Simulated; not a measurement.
Cl2+, 15 electrons, occupied as [Ne] 3s2 3p3.

All-electron calculation, scalar-relativistic Kohn-Sham, LDA (Slater exchange, Perdew-Zunger correlation), spin-polarised, spherical densities, finite nucleus; open shells are filled with parallel spins first; Fermi nuclear charge, rms radius 3.3654 fm. Program: a radial shooting solver on a logarithmic mesh with Libxc functionals.

Energy parts (eV):
total: -12483.256
kinetic: 12532.050
electron-nucleus: -29417.290
Hartree: 5110.036
exchange-correlation: -708.051

Orbitals (lengths in bohr, moments of r in powers of bohr; r(max) is where P^2 peaks; r(90%) holds 90 % of the orbital's charge):
[
 {"orbital": "1s up", "occ.": "1", "eigenvalue (eV)": "-2770.527", "r(max)": "0.05963", "r(90%)": "0.163", "<r^4>": "0.0003233"},
 {"orbital": "1s down", "occ.": "1", "eigenvalue (eV)": "-2769.860", "r(max)": "0.05962", "r(90%)": "0.163", "<r^4>": "0.0003231"},
 {"orbital": "2s up", "occ.": "1", "eigenvalue (eV)": "-279.5740", "r(max)": "0.3626", "r(90%)": "0.698", "<r^4>": "0.1007"},
 {"orbital": "2s down", "occ.": "1", "eigenvalue (eV)": "-278.8536", "r(max)": "0.3627", "r(90%)": "0.696", "<r^4>": "0.09971"},
 {"orbital": "2p up", "occ.": "3", "eigenvalue (eV)": "-219.6537", "r(max)": "0.3010", "r(90%)": "0.677", "<r^4>": "0.09152"},
 {"orbital": "2p down", "occ.": "3", "eigenvalue (eV)": "-218.7603", "r(max)": "0.3013", "r(90%)": "0.676", "<r^4>": "0.09033"},
 {"orbital": "3s up", "occ.": "1", "eigenvalue (eV)": "-46.1520", "r(max)": "1.245", "r(90%)": "2.15", "<r^4>": "8.964"},
 {"orbital": "3s down", "occ.": "1", "eigenvalue (eV)": "-42.6518", "r(max)": "1.246", "r(90%)": "2.18", "<r^4>": "9.586"},
 {"orbital": "3p up", "occ.": "3", "eigenvalue (eV)": "-32.9721", "r(max)": "1.341", "r(90%)": "2.42", "<r^4>": "14.47"},
 {"orbital": "3p down", "occ.": "0", "eigenvalue (eV)": "-29.6814", "r(max)": "1.350", "r(90%)": "2.50", "<r^4>": "16.51"},
 {"orbital": "3d up", "occ.": "0", "eigenvalue (eV)": "-15.0050", "r(max)": "1.622", "r(90%)": "3.36", "<r^4>": "53.37"},
 {"orbital": "4s up", "occ.": "0", "eigenvalue (eV)": "-12.6632", "r(max)": "3.318", "r(90%)": "5.25", "<r^4>": "325.7"},
 {"orbital": "3d down", "occ.": "0", "eigenvalue (eV)": "-12.5450", "r(max)": "1.748", "r(90%)": "3.77", "<r^4>": "84.48"},
 {"orbital": "4s down", "occ.": "0", "eigenvalue (eV)": "-11.8844", "r(max)": "3.455", "r(90%)": "5.49", "<r^4>": "388.0"},
 {"orbital": "4p up", "occ.": "0", "eigenvalue (eV)": "-9.4765", "r(max)": "3.846", "r(90%)": "6.19", "<r^4>": "623.3"},
 {"orbital": "4p down", "occ.": "0", "eigenvalue (eV)": "-8.9242", "r(max)": "4.046", "r(90%)": "6.50", "<r^4>": "757.8"},
 {"orbital": "4f up", "occ.": "0", "eigenvalue (eV)": "-3.7777", "r(max)": "6.345", "r(90%)": "11.1", "<r^4>": "6193"},
 {"orbital": "4f down", "occ.": "0", "eigenvalue (eV)": "-3.6938", "r(max)": "6.703", "r(90%)": "11.5", "<r^4>": "7177"}
]

The highest occupied level is 3p up at -32.972 eV. Summed over all electrons, <r^2> = 15.35 bohr^2, which gives a Langevin (diamagnetic) susceptibility term of -12.2 x 10^-6 cm^3/mol. The spin density at the nucleus is -0.2084 e/bohr^3 (1s -0.4116, 2s -0.0330, 3s 0.2362).

Timing: the calculation behind this took 0.15 s of wall time on one thread (processor not recorded).
